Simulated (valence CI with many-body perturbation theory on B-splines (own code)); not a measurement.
**E1 transitions of Fm⁸⁶⁺**

Level of theory: configuration interaction combined with many-body perturbation theory (CI+MBPT): four valence electrons over a frozen Dirac-Fock core [Ne], radial functions for each j: 11 s, 11 p, 9 d, 7 f, 5 g, 2 h, 1 i, with the one-electron correlation potential Σ1 (screened to all orders), the two-electron term Σ2, the three-electron term Σ3, Breit, model QED; selected single and double excitations, second order for the rest (own B-spline code, finite nucleus).

No measured spectrum was set against this ion. As an estimate, large intervals hold to a few tenths of a per cent, small ones and those within an open d or f shell to about a per cent.

Lines 1 to 50 of 275 in falling wavelength, among levels below 4324.8 eV, chosen from the strongest by gf and those to the six lowest levels. Wavelengths and rates use the calculated energies. Electric multipoles are in the length gauge, E1 and E2 with the static RPA response of the core. Weak lines are less certain than strong ones. Lines between different terms over intervals too small for the method are left out, as are lines whose strength nearly cancels. The highest levels of a list are the least certain.

Levels are named by their leading jj configuration (3d3/2^4 stands for four electrons in 3d with j = 3/2), which in mixed levels can hold well under half, so a name can repeat and another be missing. Letters in brackets count levels of one name in rising energy.

```
λ vac (nm)                           Upper                           Lower   A (s⁻¹)  S (a.u.) with core polarisation  S without
     5.998       (3p1/2^2 3p3/2 3d3/2) J=3              (3s^2 3d3/2^2) J=2  9.21e+09                         6.86e-03   6.95e-03
     5.521          (3s 3p1/2^2 3d3/2) J=2          (3s^2 3p1/2 3d3/2) J=1  1.40e+10                         5.82e-03   5.89e-03
     5.230      (3s 3p1/2 3p3/2 3d3/2) J=4          (3s^2 3p3/2 3d3/2) J=3  2.35e+10                         1.49e-02   1.51e-02
     5.184          (3s 3p1/2 3d3/2^2) J=3  (3s 3p1/2 3p3/2 3d3/2) J=2 [d]  1.47e+10                         7.08e-03   7.17e-03
     4.832  (3s 3p1/2 3p3/2 3d5/2) J=4 [b]          (3s^2 3p3/2 3d5/2) J=3  1.44e+10                         7.24e-03   7.33e-03
     4.706      (3s 3p1/2 3d3/2^2) J=2 [b]              (3s^2 3d3/2^2) J=2  2.31e+10                         5.93e-03   6.00e-03
     4.678  (3s 3p1/2 3p3/2 3d3/2) J=1 [c]          (3s^2 3p3/2 3d3/2) J=1  3.04e+10                         4.61e-03   4.67e-03
     4.640  (3s 3p1/2 3p3/2 3d3/2) J=3 [a]      (3s 3p1/2 3p3/2^2) J=2 [b]  1.36e+10                         4.70e-03   4.75e-03
     4.638      (3s 3p1/2 3p3/2 3d5/2) J=5          (3s^2 3p3/2 3d5/2) J=4  4.70e+10                         2.55e-02   2.58e-02
     4.599          (3s 3p1/2 3p3/2^2) J=3              (3s^2 3p3/2^2) J=2  3.77e+10                         1.27e-02   1.28e-02
     4.571          (3s 3p1/2^2 3p3/2) J=2          (3s^2 3p1/2 3p3/2) J=2  2.92e+10                         6.87e-03   6.96e-03
     4.535  (3s 3p1/2 3p3/2 3d5/2) J=4 [c]          (3s^2 3p3/2 3d5/2) J=3  3.44e+10                         1.43e-02   1.44e-02
     4.469  (3s 3p1/2 3p3/2 3d5/2) J=3 [b]          (3s^2 3p3/2 3d5/2) J=2  4.69e+10                         1.45e-02   1.46e-02
     4.464  (3s 3p1/2 3p3/2 3d5/2) J=2 [c]          (3s^2 3p3/2 3d5/2) J=1  2.88e+10                         6.32e-03   6.39e-03
     4.458          (3s 3p1/2 3d3/2^2) J=3  (3s 3p1/2 3p3/2 3d3/2) J=3 [c]  2.06e+10                         6.30e-03   6.37e-03
     4.432  (3s 3p1/2 3p3/2 3d5/2) J=1 [c]          (3s^2 3p3/2 3d5/2) J=1  4.79e+10                         6.18e-03   6.26e-03
     4.421          (3s 3p1/2^2 3d5/2) J=3          (3s^2 3p1/2 3d5/2) J=3  4.08e+10                         1.22e-02   1.23e-02
     4.416  (3s 3p1/2 3p3/2 3d3/2) J=3 [c]          (3s^2 3p3/2 3d3/2) J=3  5.17e+10                         1.54e-02   1.56e-02
     4.374          (3s 3p1/2^2 3p3/2) J=2          (3s^2 3p1/2 3p3/2) J=1  3.97e+10                         8.19e-03   8.29e-03
     4.367       (3p1/2^2 3p3/2 3d3/2) J=1  (3s 3p1/2 3p3/2 3d3/2) J=1 [c]  5.23e+10                         6.45e-03   6.53e-03
     4.362          (3s 3p1/2^2 3d5/2) J=3          (3s^2 3p1/2 3d5/2) J=2  6.38e+10                         1.83e-02   1.85e-02
     4.299           (3p1/2^2 3p3/2^2) J=2      (3s 3p1/2 3p3/2^2) J=1 [a]  3.28e+10                         6.43e-03   6.51e-03
     4.281  (3s 3p1/2 3p3/2 3d5/2) J=2 [b]          (3s^2 3p3/2 3d5/2) J=2  4.22e+10                         8.17e-03   8.27e-03
     4.268       (3p1/2^2 3p3/2 3d3/2) J=2  (3s 3p1/2 3p3/2 3d3/2) J=3 [b]  3.40e+10                         6.53e-03   6.61e-03
     4.263          (3s 3p1/2^2 3d3/2) J=1          (3s^2 3p1/2 3d3/2) J=2  7.96e+10                         9.14e-03   9.25e-03
     4.226           (3p1/2^2 3p3/2^2) J=2      (3s 3p1/2 3p3/2^2) J=2 [b]  3.93e+10                         7.32e-03   7.41e-03
     4.206  (3s 3p1/2 3p3/2 3d5/2) J=2 [c]          (3s^2 3p3/2 3d5/2) J=3  4.16e+10                         7.64e-03   7.73e-03
     4.194       (3p1/2^2 3p3/2 3d3/2) J=3  (3s 3p1/2 3p3/2 3d3/2) J=2 [c]  2.53e+10                         6.45e-03   6.53e-03
     4.187  (3s 3p1/2 3p3/2 3d5/2) J=2 [d]          (3s^2 3p3/2 3d5/2) J=1  3.60e+10                         6.52e-03   6.60e-03
     4.181  (3s 3p1/2 3p3/2 3d5/2) J=3 [d]          (3s^2 3p3/2 3d5/2) J=3  4.85e+10                         1.22e-02   1.24e-02
     4.157          (3s 3p1/2^2 3d3/2) J=1          (3s 3p1/2^2 3p3/2) J=1  3.28e+10                         3.49e-03   3.53e-03
     4.155      (3s 3p1/2 3p3/2^2) J=2 [b]              (3s^2 3p3/2^2) J=2  5.86e+10                         1.04e-02   1.05e-02
     4.131  (3s 3p1/2 3p3/2 3d5/2) J=4 [b]          (3s^2 3p3/2 3d5/2) J=4  2.53e+10                         7.91e-03   8.01e-03
     4.103          (3s 3p1/2^2 3d5/2) J=2          (3s^2 3p1/2 3d5/2) J=3  9.17e+10                         1.56e-02   1.58e-02
     4.098          (3s 3p1/2^2 3d3/2) J=2          (3s^2 3p1/2 3d3/2) J=2  6.89e+10                         1.17e-02   1.18e-02
     4.091          (3s 3p1/2^2 3p3/2) J=1          (3s^2 3p1/2 3p3/2) J=2  8.68e+10                         8.80e-03   8.90e-03
     4.087      (3s 3p1/2 3p3/2^2) J=1 [a]              (3s^2 3p3/2^2) J=2  4.94e+10                         5.00e-03   5.05e-03
     4.086       (3p1/2^2 3p3/2 3d3/2) J=3  (3s 3p1/2 3p3/2 3d3/2) J=3 [c]  5.39e+10                         1.27e-02   1.29e-02
     4.076          (3s 3p1/2 3d3/2^2) J=3  (3s 3p1/2 3p3/2 3d3/2) J=2 [b]  2.17e+10                         5.07e-03   5.13e-03
     4.074      (3s 3p1/2 3d3/2^2) J=1 [a]  (3s 3p1/2 3p3/2 3d3/2) J=2 [d]  3.89e+10                         3.89e-03   3.93e-03
     4.057       (3p1/2^2 3p3/2 3d3/2) J=2  (3s 3p1/2 3p3/2 3d3/2) J=2 [b]  6.49e+10                         1.07e-02   1.08e-02
     4.057       (3p1/2^2 3p3/2 3d3/2) J=1           (3p1/2^2 3p3/2^2) J=0  4.27e+10                         4.22e-03   4.27e-03
     4.054  (3s 3p1/2 3p3/2 3d3/2) J=1 [d]          (3s^2 3p3/2 3d3/2) J=2  4.18e+10                         4.12e-03   4.17e-03
     4.052          (3s 3p1/2^2 3d5/2) J=2          (3s^2 3p1/2 3d5/2) J=2  2.38e+10                         3.90e-03   3.95e-03
     4.000          (3s 3p1/2^2 3d3/2) J=2          (3s 3p1/2^2 3p3/2) J=1  2.45e+10                         3.87e-03   3.92e-03
     3.993          (3s^2 3p1/2 3d3/2) J=2          (3s^2 3p1/2 3p3/2) J=2  2.60e+10                         4.08e-03   4.12e-03
     3.989  (3s 3p1/2 3p3/2 3d3/2) J=2 [b]      (3s 3p1/2 3p3/2^2) J=2 [b]  5.55e+10                         8.70e-03   8.80e-03
     3.976       (3p1/2^2 3p3/2 3d3/2) J=1  (3s 3p1/2 3p3/2 3d3/2) J=2 [b]  4.31e+10                         4.01e-03   4.06e-03
     3.973           (3p1/2^2 3p3/2^2) J=0      (3s 3p1/2 3p3/2^2) J=1 [a]  1.78e+11                         5.53e-03   5.59e-03
     3.960  (3s 3p1/2 3p3/2 3d5/2) J=2 [d]          (3s^2 3p3/2 3d5/2) J=3  3.04e+10                         4.65e-03   4.71e-03
```

The calculation behind this took 3 min of wall time on one thread of Arm Neoverse V2. The host was shared, so the time is rough.
